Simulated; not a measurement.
Values are calculated unless marked as measured or tabulated.
Task: The mean radii <r> (bohr) of the occupied orbitals of an atom or ion are listed with their occupations. Code: a radial shooting solver on a logarithmic mesh with Libxc functionals. Model: Dirac Kohn-Sham, PBE, spin-unpolarised, spherical densities, finite nucleus; Fermi nuclear charge, rms radius of each element as measured or else 0.836 A^(1/3) + 0.57 fm.

orbital  occ.      <r>
1s1/2       2  0.01388
2s1/2       2  0.05750
2p1/2       2  0.04661
2p3/2       4  0.05670
3s1/2       2   0.1497
3p1/2       2   0.1406
3p3/2       4   0.1588
3d3/2       4   0.1370
3d5/2       6   0.1424
4s1/2       2   0.3258
4p1/2       2   0.3242
4p3/2       4   0.3605
4d3/2       4   0.3578
4d5/2       6   0.3688
4f5/2       6   0.3595
4f7/2       8   0.3650
5s1/2       2   0.6822
5p1/2       2   0.7104
5p3/2       4   0.7883
5d3/2       4   0.8843
5d5/2       6   0.9114
6s1/2       2    1.465
6p1/2       2    1.612
6p3/2       4    1.803
7s1/2       1    3.344
7p1/2       2    3.890
7p3/2       1    4.306

Name the element and its charge. Open shells, if any, fill j = l - 1/2 first.

Result: Z = 91, protactinium, charge +1: Pa+ in [Rn] 7s1 7p3. The 1s radius gives Z: for a bare nucleus <r> = (2 gamma + 1)/(2Z) with gamma = sqrt(1 - (Z/c)^2), 0.01371 bohr for Z = 91, and screening makes it slightly larger (0.01388 here). The occupations add up to 90, and the charge is Z minus that.

Timing: the calculation behind this took 0.24 s on one thread (processor not recorded).
